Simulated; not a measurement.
Reactions of BH$_{5}$O$_{2}$SSi, SMILES `OB(S)O[SiH3]`.

Gas-phase electronic energies from the program, PBE0-D4/def2-TZVP geometries. CBS: MP2 limit from def2 TZ/QZ plus the TZ coupled-cluster correction, frozen cores. This one scheme is used for every species, atoms too. For atomizations the MP2-based limit and the directly extrapolated one differ by several kJ/mol either way, and by 10 to 25 for some Ge, Se and Sn compounds, so smaller differences from it don't rank the levels. Open shells (•) are unrestricted, without spin–orbit coupling. Spin–orbit coupling would lower the free atoms: a little for B, O, S, Si. One conformer a species, not always the lowest.

Problem. Order these by ΔE at CCSD(T)/CBS, lowest first. (Estimate.)
A. `OB(S)O[SiH3]` → B• + 5 H• + 2 O• + S• + Si•
B. `OB(S)O[SiH3]` + silanol → `[SiH3]OB(S)O[SiH3]` + H₂O
C. `OB(S)O[SiH3]` + H–F → `FB(S)O[SiH3]` + H₂O
D. `OB(S)O[SiH3]` → `[SiH3]O[B]S`• + `[OH]`•
E. `OB(S)O[SiH3]` + `O=CO` → `O=COB(O)S` + silanol
F. `OB(S)O[SiH3]` + silanol → `OB(O[SiH3])O[SiH3]` + H₂S
G. `OB(S)O[SiH3]` + H₂S → `OB(S)S` + silanol

Solution. F (-77.8 kJ/mol), C (-19.3 kJ/mol), B (-5.6 kJ/mol), E (+15.3 kJ/mol), G (+59.8 kJ/mol), D (+616.3 kJ/mol), A (+3765.4 kJ/mol).

Largest T1 diagnostic: 0.016, for `O=CO`.

Wall-clock times of runs on species here: PBE0-D4/def2-TZVP vibrational analysis (11 runs), 0.8 s to 3.6 min each. They ran on 2 to 4 threads of various AMD EPYC and Arm Neoverse processors (where recorded). Some shared hosts; development build.
